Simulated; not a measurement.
Reactions of CH₇GeNSi (`[GeH3][SiH]1CN1`).

Isolated molecules relaxed with PBE0-D4/def2-TZVP; ΔE leaves out vibrations. CCSD(T)/CBS is the MP2 limit (def2-TZVPP, def2-QZVPP) plus CCSD(T) − MP2 in def2-TZVPP, frozen cores. This one scheme is used for every species. Functionals use def2-TZVPP. For Ge outer-core shells are correlated without core-valence functions, which leaves a few kJ/mol of doubt a bond. Scalar relativity is left out up to krypton. Each species was taken in one conformer, which may not be the lowest.

```
                                                                                       reaction  ωB97M-V (kcal/mol)  CCSD(T)/CBS(def2) (kcal/mol)
`[GeH3][SiH]1CN1` + `[OH][GeH]([GeH3])[GeH3]` → `[OH][Ge]([GeH3])([GeH3])[GeH3]` + `C1N[SiH2]1`                -4.5                          -4.7
                                   `[GeH3][SiH]1CN1` + `CNBF` → `C[N]([GeH3])BF` + `C1N[SiH2]1`                 4.6                           4.5
                                   `[GeH3][SiH]1CN1` + `NC#CO` → `NC#C[O][GeH3]` + `C1N[SiH2]1`                -2.9                          -2.4
                                     `[GeH3][SiH]1CN1` + `CCN` → `NC[CH2][GeH3]` + `C1N[SiH2]1`                 9.0                           8.8
                          `[GeH3][SiH]1CN1` + `[NH2][GeH3]` → `[GeH3][NH][GeH3]` + `C1N[SiH2]1`                 3.2                           3.2
                      `[GeH3][SiH]1CN1` + `N[SiH](F)Cl` → `F[SiH](Cl)[NH][GeH3]` + `C1N[SiH2]1`                 2.2                           2.3
                                                  `[GeH3][SiH]1CN1` + NH₃ → `N[SiH]1CN1` + GeH₄               -11.8                         -10.1
```

Largest T1 diagnostic: 0.013, for `NC#C[O][GeH3]`.

Wall times of runs on species here (4 to 15 atoms): PBE0-D4/def2-TZVPP single point (17 runs), 0.46 to 28 s each on 2 to 4 threads, plus one NVIDIA H100 GPU for one of the runs; PBE0-D4/def2-TZVP vibrational analysis (12 runs), 7.5 s to 2.8 min each on 2 to 4 threads, plus one NVIDIA H100 GPU for one of the runs. They ran on various AMD EPYC, Arm Neoverse and Intel Xeon processors (where recorded). Some hosts and some GPUs were shared with other jobs. The program was a development build.
